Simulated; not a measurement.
Stretching the Pb1–H2 bond in ClHPb (SMILES [Cl][PbH]) (multiplicity 1 held, fragments rigid). Energies count from the point at 1.863 Å.
Geometry at that point (charge 0, multiplicity 1):
```
atom    x (Å)    y (Å)    z (Å)
----  -------  -------  -------
Pb    -0.2182  -0.2125   0.2936
H     -1.3777  -0.8869  -0.9989
Cl     1.1333   1.0773  -1.3574
```

```json
[
 {"level": "R-HF/def2-SVP", "energy at R = 5.961 Å (eV)": "5.686", "cost": "-"},
 {"level": "U-HF/def2-SVP", "energy at R = 5.961 Å (eV)": "1.647", "cost": "-"},
 {"level": "R-MP2/def2-SVP", "energy at R = 5.961 Å (eV)": "3.254", "cost": "-"},
 {"level": "U-MP2/def2-SVP", "energy at R = 5.961 Å (eV)": "2.218", "cost": "-"},
 {"level": "R-SCS-MP2/def2-SVP", "energy at R = 5.961 Å (eV)": "2.812", "cost": "-"},
 {"level": "U-SCS-MP2/def2-SVP", "energy at R = 5.961 Å (eV)": "2.318", "cost": "-"},
 {"level": "R-CCSD/def2-SVP", "energy at R = 5.961 Å (eV)": "2.670", "cost": "-"},
 {"level": "U-CCSD/def2-SVP", "energy at R = 5.961 Å (eV)": "2.376", "cost": "-"},
 {"level": "R-CCSD(T)/def2-SVP", "energy at R = 5.961 Å (eV)": "1.914", "cost": "-"},
 {"level": "U-CCSD(T)/def2-SVP", "energy at R = 5.961 Å (eV)": "2.386", "cost": "-"},
 {"level": "R-CCSDT/def2-SVP", "energy at R = 5.961 Å (eV)": "2.416", "cost": "-"},
 {"level": "R-CCSDT(Q)/def2-SVP", "energy at R = 5.961 Å (eV)": "2.403", "cost": "-"},
 {"level": "CASSCF(2,2)/def2-SVP", "energy at R = 5.961 Å (eV)": "2.202", "cost": "-"},
 {"level": "SC-NEVPT2 on CASSCF(2,2)/def2-SVP", "energy at R = 5.961 Å (eV)": "2.302", "cost": "×1"},
 {"level": "FIC-NEVPT4(SD) on CASSCF(2,2)/def2-SVP", "energy at R = 5.961 Å (eV)": "2.379", "cost": "×1"},
 {"level": "FIC-MRCISD on CASSCF(2,2)/def2-SVP", "energy at R = 5.961 Å (eV)": "2.388", "cost": "-"},
 {"level": "FIC-MRCISD+Q on CASSCF(2,2)/def2-SVP", "energy at R = 5.961 Å (eV)": "2.404", "cost": "×1"}
]
```

The rows run from 1.647 (U-HF/def2-SVP) to 5.686 eV (R-HF/def2-SVP). In def2-SVP the value moves R-HF 5.686, R-MP2 3.254, R-CCSD 2.670, R-CCSD(T) 1.914, a shift of -3.772 from R-HF to R-CCSD(T). At this length R-CCSD ends too high and R-CCSD(T) falls too low (R-CCSDT(Q) gives 2.403 and FIC-MRCISD+Q 2.404 eV), which is a failure of these methods on a closed-shell reference and not the bond's true energy.

Restricted levels (R-, RO-) in cc, def2 and unpolarised 6-31G sets keep to the state of the molecule at rest. Unrestricted levels (U-) break spin symmetry where that is lower. Active spaces are followed from a long bond inwards. Curves can end on different states.

Correlated levels freeze the cores. Filled d and f shells under p-block atoms count as core.

Doubts at one or more of the structures used: a restricted determinant that unrestricted orbitals would lower (R-HF/def2-SVP, R-MP2/def2-SVP, R-SCS-MP2/def2-SVP, R-CCSD/def2-SVP, R-CCSD(T)/def2-SVP, R-CCSDT/def2-SVP, R-CCSDT(Q)/def2-SVP); a spin-contaminated determinant (U-HF/def2-SVP, U-MP2/def2-SVP, U-SCS-MP2/def2-SVP, U-CCSD/def2-SVP, U-CCSD(T)/def2-SVP); other coupled-cluster roots lie near (R-CCSD/def2-SVP, R-CCSD(T)/def2-SVP, R-CCSDT/def2-SVP, R-CCSDT(Q)/def2-SVP); T1 above 0.05 (R-CCSD/def2-SVP, R-CCSD(T)/def2-SVP, R-CCSDT/def2-SVP, R-CCSDT(Q)/def2-SVP).

Programs: an electronic-structure code (Gaussian orbitals).  In def2 rows elements past Kr take small-core potentials, without spin–orbit coupling.

Costs are rough ratios of core time to FIC-NEVPT4(SD) on CASSCF(2,2)/def2-SVP (about 4 s over the structures, on one shared machine); a dash marks a level with no comparable run of its own.

The program is an electronic-structure code.
